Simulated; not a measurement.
Species: Md19+. Configuration: [Hg] 5f2 (the NIST ground configuration).

Calculated with a radial shooting solver on a logarithmic mesh with Libxc functionals: scalar-relativistic Kohn-Sham, BLYP, spin-polarised, spherical densities, finite nucleus; open shells are filled with parallel spins first (spin-orbit coupling, left out, can overturn this in heavy ions); Fermi nuclear charge, rms radius 5.89 fm (estimated from 0.836 A^(1/3) + 0.57 fm).

Energy parts (hartree):
total: -35494.5673
kinetic: 43641.0626
electron-nucleus: -90306.6947
Hartree: 11715.9567
exchange-correlation: -544.8919

Orbitals (lengths in bohr, moments of r in powers of bohr; r(max) is where P^2 peaks):
orbital  occ.  eigenvalue (hartree)       <r^4>    r(max)
1s down     1             -5389.175   1.170e-07  0.006776
1s up       1             -5389.174   1.170e-07  0.006776
2s up       1             -1058.358  0.00001525   0.04154
2s down     1             -1058.357  0.00001525   0.04154
2p up       3             -849.9027  0.00001547   0.03659
2p down     3             -849.9020  0.00001547   0.03659
3s up       1             -286.5831   0.0005359    0.1184
3s down     1             -286.5638   0.0005358    0.1184
3p up       3             -229.9123   0.0006928    0.1237
3p down     3             -229.8917   0.0006928    0.1237
3d up       5             -187.6553   0.0005431    0.1016
3d down     5             -187.6389   0.0005430    0.1016
4s up       1             -88.04880     0.01028    0.2624
4s down     1             -88.03705     0.01028    0.2624
4p up       3             -69.56866     0.01504    0.2851
4p down     3             -69.55869     0.01503    0.2851
4d up       5             -53.45053     0.01832    0.2874
4d down     5             -53.43905     0.01831    0.2874
4f up       7             -37.30890     0.01804    0.2448
4f down     7             -37.29053     0.01801    0.2449
5s up       1             -31.72677      0.1546    0.5298
5s down     1             -31.66790      0.1541    0.5294
5p up       3             -25.58760      0.2472    0.5910
5p down     3             -25.51546      0.2465    0.5905
5d up       5             -19.75537      0.3930    0.6484
5d down     5             -19.67572      0.3925    0.6477
6s up       1             -15.03089       1.748     1.005
6s down     1             -14.96223       1.760     1.006
5f up       2             -14.05854      0.7227    0.7197
5f down     0             -13.97660      0.7257    0.7189

The highest occupied level is 5f up at -382.55 eV. For comparison, the ionisation energy in NIST's Atomic Spectra Database is 412 eV (theoretical). In exact Kohn-Sham theory the highest level is minus the ionisation energy, but local and semilocal functionals leave it too shallow, through self-interaction and a potential that decays too fast; potentials with the right tail come closer.

Time and hardware: the calculation behind this took 0.32 s on one thread (processor not recorded).
